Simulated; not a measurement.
# Two structures, one formula

The two ends of one reaction step of CH₅BFNS, singlet (PBE0-D4/def2-TZVP).

A:

```tsv
atom	x (Å)	y (Å)	z (Å)
B1	-0.6729	0.2644	1.2514
N2	0.5556	0.0978	0.2203
C3	0.1215	-0.3448	-1.1226
S4	-1.1609	1.8279	1.6531
H5	0.9609	1.0306	0.1788
F6	-1.0703	-0.9844	1.5569
H7	1.2557	-0.5441	0.5901
H8	-0.3582	-1.3172	-1.0301
H9	0.9696	-0.4103	-1.8039
H10	-0.6010	0.3802	-1.4941
```

B:

| atom | x (Å) | y (Å) | z (Å) |
| --- | --- | --- | --- |
| B1 | -0.6664 | 0.4821 | 0.7713 |
| N2 | 0.3492 | 0.0133 | -0.0601 |
| C3 | 0.1656 | -0.8834 | -1.1797 |
| S4 | -0.4326 | 1.6151 | 2.1855 |
| H5 | 0.8967 | 1.7450 | 2.0595 |
| F6 | -1.9304 | 0.0970 | 0.5526 |
| H7 | 1.2980 | 0.3018 | 0.1032 |
| H8 | 0.7237 | -1.8145 | -1.0435 |
| H9 | 0.4868 | -0.4232 | -2.1189 |
| H10 | -0.8905 | -1.1330 | -1.2700 |

Computed with an electronic-structure code (basis: def2-TZVPP); correlated methods freeze the cores. B3LYP uses VWN-RPA correlation.

(1) Which structure is lower at CCSD(T), and by how much? (Judge from chemistry; the value comes from the calculation.)

T1 diagnostic: at most 0.013.

## Answers

(1) By the calculation: B, by 0.901 eV (electronic energy, against the other). By their contacts, A is CH₅BFNS ([CH3][NH2][B]([F])[S]) and B is CH₅BFNS ([CH3][NH][B]([F])[SH]).

All methods give the same order:

```tsv
method	E(B) − E(A) (eV)
SPW92	-0.893
PBE-D4	-0.886
BLYP-D4	-0.918
r2SCAN-D4	-0.910
B97M-V	-0.927
PBE0-D4	-0.928
B3LYP-D4	-0.958
r2SCAN0-D4	-0.938
BHLYP-D4	-1.008
CAM-B3LYP-D4	-1.004
wB97X-V	-0.979
wB97M-V	-0.943
B2PLYP	-0.933
PBE-QIDH	-0.923
RPA on PBE	-0.917
HF	-1.073
MP2	-0.861
CCSD	-0.947
CCSD(T)	-0.901
```

Labels in which every atom is bracketed show which atoms are joined, not bond orders.

For scale, one of the runs: CCSD(T)/def2-TZVPP, 236 basis functions, launched by `dft run in.yaml --threads 4 --pin off --events-out ev --progress --plain --max-ram 9574MiB`. The run took 2.2 min on 4 CPU threads of an Intel Xeon (shared host), with 4.5 GiB of host memory at its peak.
